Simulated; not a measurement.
Es, configuration [Rn] 5f11 7s2. All-electron calculation, scalar-relativistic Kohn-Sham, LDA (Slater exchange, Perdew-Wang correlation), spin-polarised, spherical densities, finite nucleus; open shells are filled with parallel spins first (spin-orbit coupling, left out, can overturn this in heavy ions); Fermi nuclear charge, rms radius 5.85 fm (estimated from 0.836 A^(1/3) + 0.57 fm). Program: a radial shooting solver on a logarithmic mesh with Libxc functionals. Some entries of the table are withheld. Estimate them.

| orbital | occ. | eigenvalue (eV) | <r^2> (bohr^2) | <r> (bohr) |
|---|---|---|---|---|
| 1s down | 1 | -138887.1 | 0.0002116 | 0.01221 |
| 1s up | 1 | -138887.1 | 0.0002116 | 0.01221 |
| 2s up | 1 | -26729.86 | 0.003129 | 0.05118 |
| 2s down | 1 | -26729.83 | 0.003129 | 0.05118 |
| 2p up | 3 | -21598.40 | 0.002918 | 0.04874 |
| 2p down | 3 | -21598.37 | 0.002918 | 0.04874 |
| 3s up | 1 | -6903.483 | 0.02008 | 0.1323 |
| 3s down | 1 | -6903.091 | 0.02007 | 0.1323 |
| 3p up | 3 | -5502.770 | 0.02220 | 0.1382 |
| 3p down | 3 | -5502.359 | 0.02220 | 0.1382 |
| 3d up | 5 | -4418.953 | 0.01861 | 0.1262 |
| 3d down | 5 | -4418.616 | 0.01861 | 0.1262 |
| 4s up | 1 | -1830.035 | 0.09120 | 0.2843 |
| 4s down | 1 | -1829.745 | 0.09120 | 0.2843 |
| 4p up | 3 | -1373.719 | 0.1087 | 0.3095 |
| 4p down | 3 | -1373.450 | 0.1087 | 0.3095 |
| 4d up | 5 | -961.2980 | 0.1176 | 0.3199 |
| 4d down | 5 | -961.0008 | 0.1176 | 0.3199 |
| 4f up | 7 | -541.2458 | 0.1118 | 0.3101 |
| 4f down | 7 | -540.8339 | 0.1117 | 0.3101 |
| 5s up | 1 | -419.1293 | 0.3732 | 0.5778 |
| 5s down | 1 | -417.9106 | 0.3726 | 0.5773 |
| 5p up | 3 | -272.8142 | 0.4815 | 0.6550 |
| 5p down | 3 | -271.3182 | 0.4807 | 0.6543 |
| 5d up | 5 | -132.2983 | 0.6527 | 0.7581 |
| 5d down | 5 | -130.6035 | 0.6520 | 0.7575 |
| 6s up | 1 | -58.8796 | 1.817 | 1.274 |
| 6s down | 1 | -57.4156 | 1.833 | 1.280 |
| 6p up | 3 | -25.2499 | 3.002 | (1) |
| 6p down | 3 | -24.2215 | 3.062 | (2) |
| 5f up | 7 | (3) | 1.668 | 1.152 |
| 7s up | 1 | -4.2687 | 16.64 | 3.822 |
| 7s down | 1 | -4.1375 | 17.13 | 3.877 |
| 5f down | 4 | (4) | 1.775 | 1.178 |

Answer. 
(1) 6p up <r> (bohr): 1.628
(2) 6p down <r> (bohr): 1.644
(3) 5f up eigenvalue (eV): -5.4378
(4) 5f down eigenvalue (eV): -3.8687

Cost: the run behind this needed 0.46 s (wall time) on one thread (processor not recorded).
